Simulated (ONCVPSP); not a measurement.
# Fr (Z = 87), ONCV: configuration errors across variants

ONCVPSP 4.0.1 input, shortened (lines: element, Z, core and valence counts, functional; n l f; lmax; l rc ep ncon nbas qcut; lloc lpopt rc5 dvloc0; l nproj debl; icmod fcfact rcfact), PBEsol, scalar-relativistic:

```
  Fr 87.00   14    3  -116133      upf
    1    0    2.00
    2    0    2.00
    2    1    6.00
    3    0    2.00
    3    1    6.00
    3    2   10.00
    4    0    2.00
    4    1    6.00
    4    2   10.00
    4    3   14.00
    5    0    2.00
    5    1    6.00
    5    2   10.00
    6    0    2.00
    6    1    6.00
    6    2    0.50
    7    0    0.50
    2
    0    3.95    0.00    5    9    1.30
    1    3.65    0.00    4    7    4.00
    2    4.00    0.00    4    7    2.30
    1    5    3.65    0.00
    0    2    3.60
    1    0    4.00
    2    2    2.90
    0    0.00    0.00
```

All-electron excitation energies from the reference (eV): (1) 6p6 6d0 7s1 -0.970; (2) 6p6 6d0 7s0 3.001; (3) 6p6 6d0 7s0.5 0.551.

1 further variants failed, have other tests or too few solved ones, and are left out.

Errors AE − PS in meV (a dash: test not solved or not reliable):

| change | (1) | (2) | (3) | bound ghosts | GHOST(+) flags above zero |
| --- | --- | --- | --- | --- | --- |
| base | +1.1 | +5.4 | +1.7 | none | d |
| d: nbas 8 | +1.1 | +5.5 | +1.8 | none | d |
| s: ncon 4, nbas 8 | +1.1 | +5.5 | +1.8 | none | s, d |
| all radii scaled by about 1.17 (s 4.62, p 4.28, d 4.68 bohr) | +1.1 | +6.4 | +1.8 | none | s, d |
| d: debl 0.6 | +1.1 | +5.4 | +1.7 | none | none |

(1) Give the same row for: core correction Teter function, fcfact 2.5, rcfact 1.7.

## Answers

(1) +0.1, -12, +0.7; bound ghosts: none; GHOST(+) flags above zero: d.

Cost: 6 timed runs behind this took 3.8 to 4.3 s of wall time each (median 3.9 s), on one thread (processor not recorded).
